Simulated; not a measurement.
Input and output for `O[C]1([GaH2])C=N1`.

```yaml
crystal:
  periodic: [false, false, false]
  atoms:
    - {symbol: O, position_ang: [-0.368745, 0.819047, 1.397554]}
    - {symbol: C, position_ang: [-0.202787, 0.159957, 0.183351]}
    - {symbol: Ga, position_ang: [1.679144, -0.141847, -0.315751]}
    - {symbol: C, position_ang: [-1.331530, -0.537121, -0.388243]}
    - {symbol: N, position_ang: [-1.177244, 0.578777, -0.937374]}
    - {symbol: H, position_ang: [-1.303766, 1.014286, 1.531465]}
    - {symbol: H, position_ang: [2.846779, 0.388428, 0.577882]}
    - {symbol: H, position_ang: [1.910541, -0.932447, -1.649895]}
    - {symbol: H, position_ang: [-2.052393, -1.349080, -0.398988]}
basis:
  gaussian: {orbitals: "6-31G*"}
total_charge: 1
magnetization: {spin_polarized: true, initial_magnetization: 1}
hamiltonian: {xc: {name: SVWN5}}
output: {forces: true}
```

```sh
$ dft run in.yaml --threads 4 --pin off --events-out ev --progress --plain --max-ram 10444MiB
```

Shortened log:

```
Functional definition: SVWN5
1209 factors; their error is unknown
mean field evaluation 1: about -57885.9229 eV, gradient 6.6e1 eV
mean field evaluation 2: about -57610.8533 eV, gradient 1.9e2 eV
mean field evaluation 4: about -57897.8788 eV, gradient 4.1e1 eV
mean field evaluation 8: about -57903.9348 eV, gradient 1.4e1 eV
mean field evaluation 16: about -57906.3248 eV, gradient 5.8e-1 eV
mean field evaluation 32: about -57906.2159 eV, gradient 4.0e-1 eV
mean field -57906.27244847 eV, -2128.0162622001 hartree, gradient 4.0e-5 eV, S^2 0.751392; 4 other end points of the search recorded, 0 dependent functions left out
reference -57906.27249096 eV, -2128.0162637616 hartree; 31, 30 occupied and 72, 73 virtual orbitals, 1209 factors
Total energy: -57906.27249096 eV, -2128.0162637616 hartree
Atom 0 at    -0.368745     0.819047     1.397554 Å, force     1.252034    -1.390882    -1.916478 eV/Å
Atom 1 at    -0.202787     0.159957     0.183351 Å, force     1.751824     2.129733     2.608749 eV/Å
Atom 2 at     1.679144    -0.141847    -0.315751 Å, force     0.535974    -0.521609    -0.433058 eV/Å
Atom 3 at    -1.331530    -0.537121    -0.388243 Å, force    -1.821444     0.471265    -1.783908 eV/Å
Atom 4 at    -1.177244     0.578777    -0.937374 Å, force    -0.149936    -0.663082     0.694518 eV/Å
Atom 5 at    -1.303766     1.014286     1.531465 Å, force    -1.409791     0.582744     0.386769 eV/Å
Atom 6 at     2.846779     0.388428     0.577882 Å, force    -0.049365     0.194738     0.163374 eV/Å
Atom 7 at     1.910541    -0.932447    -1.649895 Å, force    -0.080118    -0.003673     0.078580 eV/Å
Atom 8 at    -2.052393    -1.349080    -0.398988 Å, force    -0.029178    -0.799233     0.201455 eV/Å
Dipole moment:    -0.873071    -0.276493     0.214092 e Å
```

It took 2.8 s on 4 threads of an Arm Neoverse V1 on a shared host, with 0.23 GiB of host memory at the peak.
